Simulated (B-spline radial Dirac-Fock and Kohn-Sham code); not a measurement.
## Bk²⁺: N4-O23O23 lines in intermediate coupling

System: Bk²⁺, configuration [Rn] 5f9, inside a Watson sphere of charge -2 and radius 1.8 Å (a model of the Madelung potential; inside it an electron's potential energy is raised by 16.0 eV).

Level of theory: Dirac-Fock energy differences between relaxed states, corrected for Breit and QED terms; an atomic code on a B-spline grid. The two-hole levels come from diagonalising the Coulomb interaction among the jj configurations; intensities are independent-particle Coulomb rates. Kinetic energies are from the vacuum level. Correlation and solid-state effects are left out. Open outer shells are spectators and are not coupled to the holes.

| kinetic energy (eV) | J | leading jj holes (weight) | leading LS term (weight) |
| --- | --- | --- | --- |
| 277.4 | 0 | O2O2 (1.00) | ³P0 (0.63) |
| 356.8 | 2 | O2O3 (1.00) | ¹D2 (0.69) |
| 359.8 | 1 | O2O3 (1.00) | ³P1 (1.00) |
| 430.7 | 0 | O3O3 (1.00) | ¹S0 (0.63) |
| 436.6 | 2 | O3O3 (1.00) | ³P2 (0.69) |

The intensity is shared as follows: 356.8 eV 62.7 %, 436.6 eV 17.9 %, 277.4 eV 16.9 %, 359.8 eV 1.3 %, 430.7 eV 1.2 %.

The strongest line, by its leading LS label ¹D2, lies at 356.8 eV. The mean weight of the leading component is 1.00 in jj and 0.73 in LS coupling, so jj labels describe these levels better.

Values without a named source are computed, but for edge energies of neutral atoms, which are taken from tables.
